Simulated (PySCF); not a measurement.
These 2 structures share the formula C4H9ClGe. Method used: PBE0-D3(BJ)/def2-SVP geometry optimisation, gas phase (PySCF). Energies are electronic, without zero-point or thermal terms, for one conformer each. No frequencies were run at this level. Point groups hold within 0.08 Å.

Question: Order them by energy at this level, lowest first, and give relative energies in kcal/mol.
A. `[CH3:1]/[C:2](=[CH:3]\[Cl:4])[CH2:5][GeH3:6]` with C1–C2–C5–Ge6 75°
B. `[CH2:1]=[CH:2][Ge@H:3]([CH3:4])[CH2:5][Cl:6]` with C1–C2–Ge3–C4 -5°, C2–Ge3–C5–Cl6 -58°

Answer: A (0.0), B (0.6).

Neighbours under 2.5 kcal/mol apart (C/C(=C\Cl)[CH2][GeH3] and C=[CH][Ge@H]([CH3])[CH2]Cl) can change places with a better method, another conformer or zero-point energy.

| SMILES | E (Eh) | E rel (kcal/mol) | dipole (D) | point group | A, B, C (MHz) |
| --- | --- | --- | --- | --- | --- |
| C/C(=C\Cl)[CH2][GeH3] | -2693.90713 | 0.0 | 1.64 | C1 | 4651, 638.4, 611.1 |
| C=[CH][Ge@H]([CH3])[CH2]Cl | -2693.90620 | 0.6 | 2.23 | C1 | 2868, 1218, 937.2 |

As an exercise, what shares would exp(−E/RT) give at 1000 K from these electronic energies alone (no entropy, no degeneracies)?

RT = 1.987 kcal/mol: C/C(=C\Cl)[CH2][GeH3] 57.3 %, C=[CH][Ge@H]([CH3])[CH2]Cl 42.7 %.

Run times: of two timed runs behind this (PBE0-D3(BJ)/def2-SVP geometry optimisation; inputs of 15 atoms), the shorter needed 61 s of wall time and the longer 1.7 min, on one thread of Arm Neoverse V1 (where recorded). Some hosts were shared with other jobs, which can slow a run.
